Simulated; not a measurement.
`[OH][In]([OH])[O][SiH3]` + `COCC=N` → `C[O][In]([OH])[O][SiH3]` + `N=CCO`  (formal exchange of groups at the In–O bond)

Gas-phase electronic energies from the program, PBE0-D4/def2-TZVP geometries. CCSD(T)/CBS is the MP2 limit (def2-TZVPP, def2-QZVPP) plus CCSD(T) − MP2 in def2-TZVPP, frozen cores. DFT in def2-TZVPP. B3LYP here is the variant with VWN-RPA as its local correlation; programs differ in this. Elements past krypton have def2 core potentials. For In outer-core shells are correlated without core-valence functions, which leaves a few kJ/mol of doubt a bond. One conformer a species, not always the lowest.

Problem. Is it downhill or uphill in electronic energy at CCSD(T)/CBS, and by how much? (An estimate is asked.)

Solution. Computed: Nearly level: ΔE = +0.6 kcal/mol.

Problem. What do these levels give: B3LYP-D4, B2PLYP, PBE, MP2/def2-TZVPP, CCSD(T)/def2-TZVPP, HF/def2-QZVPP? (Best estimate.)

Solution. The calculation gave: B3LYP-D4 -0.3, B2PLYP 0.5, PBE -0.6, MP2/def2-TZVPP 0.9, CCSD(T)/def2-TZVPP 0.8, HF/def2-QZVPP 1.0 kcal/mol.

Largest T1 diagnostic among the species: 0.016.

Wall times of runs on species here (9 to 13 atoms): PBE0-D4/def2-TZVPP single point (4 runs), 2.4 to 12 s each; PBE0-D4/def2-TZVP vibrational analysis (2 runs), 1.7 to 2.9 min each. They ran on 2 to 4 threads of Arm Neoverse V1 (where recorded). Some hosts were shared, and the program was a development build.
